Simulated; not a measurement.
Consider the redistribution: `B[SiH](C)CC` + `[F][GeH]1[CH2][O]1` → `[BH2][GeH]1[CH2][O]1` + `CC[SiH](C)F`.

Isolated molecules relaxed with PBE0-D4/def2-TZVP; ΔE leaves out vibrations. CCSD(T)/CBS adds triple-zeta CCSD(T) − MP2 to the extrapolated MP2 energy (def2 sets, frozen cores). For Ge outer-core shells are correlated without core-valence functions, which leaves a few kJ/mol of doubt a bond. Scalar relativity is left out up to krypton. One conformer a species, not always the lowest.

```json
{"species": "`B[SiH](C)CC`", "HF/CBS(def2) energy (Eh)": "-433.68638"}
{"species": "`[F][GeH]1[CH2][O]1`", "HF/CBS(def2) energy (Eh)": "-2289.41498"}
{"species": "`[BH2][GeH]1[CH2][O]1`", "HF/CBS(def2) energy (Eh)": "-2215.71630"}
{"species": "`CC[SiH](C)F`", "HF/CBS(def2) energy (Eh)": "-507.43111"}
```

Question: Work out ΔE.

Answer: ΔE = (-2215.71630) + (-507.43111) − (-433.68638) − (-2289.41498) = -0.04605 Eh = -120.9 kJ/mol. CCSD(T)/CBS gives -139.2 kJ/mol.

Largest T1 diagnostic among the species: 0.018.

In def2-TZVPP, CCSD(T) changes the Hartree–Fock value by −10.5 kJ/mol (the triples alone add −2.4 kJ/mol) and MP2 changes it by −15.2 kJ/mol.

Wall times of runs on species here (7 to 16 atoms): PBE0-D4/def2-TZVPP single point (4 runs), 1.3 to 4.2 s each; CCSD(T)/def2-TZVPP single point (4 runs), 75 s to 9.3 min each. They ran on 2 to 4 threads of various AMD EPYC and Arm Neoverse processors. The hosts were shared with other jobs. The program was a development build.
